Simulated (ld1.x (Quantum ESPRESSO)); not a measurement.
# revPBE TM semilocal dataset for samarium, scalar-relativistic all-electron reference.

The input file (ld1.x (Quantum ESPRESSO) 7.5):

```
&input
   title='Sm', zed=62., rel=1, dft='REVPBE', iswitch=3,
   config='[Xe] 4f6 5d0 6s2 6p0',
   nld=4, rlderiv=3.35, eminld=-5.0, emaxld=5.0, deld=0.02
 /
 &inputp
   pseudotype=1, tm=.true., lloc=0,
   nlcc=.true., rcore=0.50,
   file_pseudopw='Sm.pp', file_wfcaegen='ae.wfc', file_wfcncgen='nc.wfc'
 /
4
5P  2  1   6.00   0.00  1.75  1.75  0.0
5D  3  2   0.00   0.00  3.10  3.10  0.0
4F  4  3   6.00   0.00  0.85  0.85  0.0
5S  1  0   2.00   0.00  1.75  1.75  0.0
 &test
   configts(1)='4f6 5s2 5p6 5d0 6s2 6p0'
 /
```

Command:

```bash
ld1.x < Sm.in > Sm.out
```

The program printed (shortened: banner, matrices, multipoles, cross overlaps and the repeated all-electron block are left out):

```
Program LD1 v.7.5
     --------------------------- All-electron run ----------------------------

     Sm
     scalar relativistic calculation

     atomic number is 62.00
     dft =REVPBE   lsd =0 sic =0 latt =0  beta=0.20 tr2=1.0E-14
     Exchange-correlation= REVPBE
                           (   1   4   4   4   0   0   0)
     mesh =1259 r(mesh) =  99.27220 a.u. xmin = -7.00 dx = 0.01250
     1 Ry =  13.60569312 eV, c = 137.03599908

     n l     nl                  e(Ry)          e(Ha)          e(eV)
     1 0     1S 1( 2.00)     -3431.0385     -1715.5192    -46681.6563
     2 0     2S 1( 2.00)      -560.6658      -280.3329     -7628.2463
     2 1     2P 1( 6.00)      -500.0694      -250.0347     -6803.7913
     3 0     3S 1( 2.00)      -122.8426       -61.4213     -1671.3593
     3 1     3P 1( 6.00)      -103.9044       -51.9522     -1413.6914
     4 0     4S 1( 2.00)       -24.4123       -12.2062      -332.1469
     4 1     4P 1( 6.00)       -18.1908        -9.0954      -247.4987
     3 2     3D 1(10.00)       -78.2923       -39.1462     -1065.2211
     5 0     5S 1( 2.00)        -3.1803        -1.5901       -43.2698
     5 1     5P 1( 6.00)        -1.7076        -0.8538       -23.2332
     4 2     4D 1(10.00)        -9.4669        -4.7334      -128.8031
     4 3     4F 1( 6.00)        -0.1799        -0.0899        -2.4472
     5 2     5D 1( 0.00)        -0.1203        -0.0601        -1.6362
     6 0     6S 1( 2.00)        -0.2599        -0.1299        -3.5355
     6 1     6P 1( 0.00)        -0.0885        -0.0443        -1.2043

     final scf error:  8.9E-16 reached in  34 iterations

     Etot =  -20855.005521 Ry,  -10427.502760 Ha, -283746.805196 eV

     Ekin =   22294.593412 Ry,   11147.296706 Ha,  303333.396264 eV
     Encl =  -50770.649539 Ry,  -25385.324770 Ha, -690769.877287 eV
     Eh   =    8092.132151 Ry,    4046.066076 Ha,  110099.066757 eV
     Exc  =    -471.081544 Ry,    -235.540772 Ha,   -6409.390930 eV

     normalization and overlap integrals

     s(1S/1S) =  1.000000  <r> =   0.0227  <r2> =    0.0007  r(max) =   0.0144
     s(2S/2S) =  1.000000  <r> =   0.0970  <r2> =    0.0111  r(max) =   0.0819
     s(2P/2P) =  1.000000  <r> =   0.0855  <r2> =    0.0089  r(max) =   0.0662
     s(3S/3S) =  1.000000  <r> =   0.2549  <r2> =    0.0742  r(max) =   0.2341
     s(3P/3P) =  1.000000  <r> =   0.2533  <r2> =    0.0743  r(max) =   0.2283
     s(4S/4S) =  1.000000  <r> =   0.5791  <r2> =    0.3784  r(max) =   0.5408
     s(4P/4P) =  1.000000  <r> =   0.6132  <r2> =    0.4276  r(max) =   0.5615
     s(3D/3D) =  1.000000  <r> =   0.2309  <r2> =    0.0627  r(max) =   0.1869
     s(5S/5S) =  1.000000  <r> =   1.4100  <r2> =    2.2374  r(max) =   1.2654
     s(5P/5P) =  1.000000  <r> =   1.6596  <r2> =    3.1346  r(max) =   1.4339
     s(4D/4D) =  1.000000  <r> =   0.6706  <r2> =    0.5220  r(max) =   0.5903
     s(4F/4F) =  1.000000  <r> =   1.0188  <r2> =    1.4702  r(max) =   0.6129
     s(5D/5D) =  1.000000  <r> =   3.3707  <r2> =   14.4238  r(max) =   2.1660
     s(6S/6S) =  1.000000  <r> =   4.3464  <r2> =   21.4870  r(max) =   3.7075
     s(6P/6P) =  1.000000  <r> =   6.1564  <r2> =   43.8027  r(max) =   4.9425

     ------------------------ End of All-electron run ------------------------

     --------------------- Generating NC pseudopotential ---------------------

      Generating local pot.: lloc=0, matching radius rcloc =   1.7500

      Computing core charge for nlcc:

       r > 0.50 : true rho core
       r < 0.50 : rho core = a sin(br)/r    a=  76.32  b=   3.63

      Integrated core pseudo-charge :  23.77

      Wfc   5P  rcut= 1.730  Using Troullier-Martins method

      Wfc   5D  rcut= 3.074  Using Troullier-Martins method

      Wfc   4F  rcut= 0.859  Using Troullier-Martins method

     ------------------- End of pseudopotential generation -------------------

     Computing logarithmic derivative in   3.33387

       Warning: n=3, l=1 expected 1 nodes, found 0
       Setting wfc to zero for this iteration
       (This warning will only be printed once per wavefunction)

     Computing logarithmic derivative in   3.33387
     Computing the partial wave expansion
       no projector for channel:   0
     R is outside the sphere for l=    1 j= 0.00
     R is outside the sphere for l=    2 j= 0.00
     R is outside the sphere for l=    3 j= 0.00

     ---------------------- Testing the pseudopotential ----------------------

     Sm
     scalar relativistic calculation

     atomic number is 62.00   valence charge is 16.00
     dft =REVPBE   lsd =0 sic =0 latt =0  beta=0.20 tr2=1.0E-14
     mesh =1259 r(mesh) =  99.27220 xmin = -7.00 dx = 0.01250

     n l     nl             e AE (Ry)        e PS (Ry)    De AE-PS (Ry)
     4 3     4F   1( 6.00)       -0.17987       -0.17955       -0.00032
     1 0     5S   1( 2.00)       -3.18027       -3.18028        0.00001
     2 1     5P   1( 6.00)       -1.70761       -1.70762        0.00001
     3 2     5D   1( 0.00)       -0.12026       -0.12026       -0.00000
     2 0     6S   1( 2.00)       -0.25985       -0.26859        0.00874  !
     3 1     6P   1( 0.00)       -0.08852       -0.08852        0.00000

     eps = 8.6E-15  iter = 14

     Etot =  -20855.005521 Ry,  -10427.502760 Ha, -283746.805196 eV
     Etotps =  -231.210622 Ry,    -115.605311 Ha,   -3145.780768 eV

     Ekin =     194.175266 Ry,      97.087633 Ha,    2641.889082 eV
     Encl =    -313.393657 Ry,    -156.696829 Ha,   -4263.937931 eV
     Ehrt =     147.746734 Ry,      73.873367 Ha,    2010.196718 eV
     Ecxc =     -96.693650 Ry,     -48.346825 Ha,   -1315.584134 eV
     (Ecc =     -68.542961 Ry,     -34.271480 Ha,    -932.574488 eV)
     Epseu=    -163.045314 Ry,     -81.522657 Ha,   -2218.344504 eV

     ---------------------- End of pseudopotential test ----------------------
```

ld1.x takes every shell without a wave as core, so the model core holds the 6s electrons as well and exchange and correlation see them twice. This cancels in the reference configuration, but the file is broken for other ones, and its errors say nothing about a proper core correction.

Generation and configuration tests took about 3.7 s on one core of a shared server CPU.
